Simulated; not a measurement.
Q: Charge is removed step by step from the 6d3/2 level of the seaborgium ion Sg2+, starting from [Rn] 5f14 6d(3/2: 3, 5/2: 0) 7s1. Level of theory: Dirac Kohn-Sham, LDA (Slater exchange, Perdew-Wang correlation), spin-unpolarised, spherical densities, point nucleus (a radial shooting solver on a logarithmic mesh with Libxc functionals). At the starting occupation the eigenvalue is -21.085 eV. Estimate the energy to remove one whole electron from this level, the eigenvalue at the end, and how far E(n) bends from a straight line.

A: Delta-SCF 26.325 eV; final eigenvalue -31.728 eV; the deviation from the straight line is -1.331 eV at 0.5 electron removed, the largest on the grid computed. Slater's transition state (half an electron removed) gives 26.285 eV. Integrating minus the eigenvalue over the occupation (Janak's theorem) gives 26.325 eV. The mean slope of the eigenvalue, de/dn, is 10.6 eV per electron.

Timing: 11 timed runs behind this took 0.31 s of wall time each, on one thread (processor not recorded).
